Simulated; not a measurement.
Fm11+, 89 electrons, occupied as [Hg] 5f7 6p2 (the NIST ground configuration).

All-electron calculation, Dirac Kohn-Sham, PBE, spin-unpolarised, spherical densities, point nucleus; open shells are shared between the two j in proportion to 2j + 1. Program: a radial shooting solver on a logarithmic mesh with Libxc functionals.

Energy parts (hartree):
part                       energy
total                 -34889.1991
kinetic                45264.9514
electron-nucleus      -91817.0962
Hartree                12217.0572
exchange-correlation    -554.1115

Orbitals (lengths in bohr, moments of r in powers of bohr; <r^-3> diverges for s and p1/2):
orbital,occ.,eigenvalue (hartree),<r^-3>,<1/r>
1s1/2,2,-5246.323,-,145.0
2s1/2,2,-1017.871,-,37.36
2p1/2,2,-983.6218,-,37.16
2p3/2,4,-768.4045,48050,25.12
3s1/2,2,-268.7365,-,13.41
3p1/2,2,-253.2985,-,13.27
3p3/2,4,-202.6178,12370,10.07
3d3/2,4,-179.2675,2220,9.977
3d5/2,6,-169.5517,1619,9.396
4s1/2,2,-76.76193,-,5.746
4p1/2,2,-69.66478,-,5.621
4p3/2,4,-55.89385,3423,4.526
4d3/2,4,-44.95583,587.2,4.354
4d5/2,6,-42.51522,415.5,4.149
4f5/2,6,-28.10914,107.8,3.912
4f7/2,8,-27.43042,99.73,3.835
5s1/2,2,-22.90565,-,2.615
5p1/2,2,-19.97943,-,2.500
5p3/2,4,-16.36282,898.0,2.088
5d3/2,4,-12.10751,135.0,1.885
5d5/2,6,-11.55654,94.29,1.807
5f5/2,3,-6.70246,16.78,1.440
5f7/2,4,-6.60012,15.40,1.414
6s1/2,2,-8.34545,-,1.211
6p1/2,0.666667,-7.31228,-,1.126
6p3/2,1.33333,-6.43522,221.1,0.9764

The highest occupied level is 6p3/2 at -175.11 eV. The density falls to 0.001 e/bohr^3 at r = 2.51 bohr. For comparison, the ionisation energy in NIST's Atomic Spectra Database is 209 eV (theoretical). In exact Kohn-Sham theory the highest level is minus the ionisation energy, but local and semilocal functionals leave it too shallow, through self-interaction and a potential that decays too fast; potentials with the right tail come closer. Summed over all electrons, <r^2> = 26.43 bohr^2, which gives a Langevin (diamagnetic) susceptibility term of -20.9 x 10^-6 cm^3/mol.

Beside tabulated values, note that spin-unpolarised runs miss the spin-polarisation part of the exchange energy of open shells.

Timing: the calculation behind this took 0.23 s of wall time on one thread (processor not recorded).
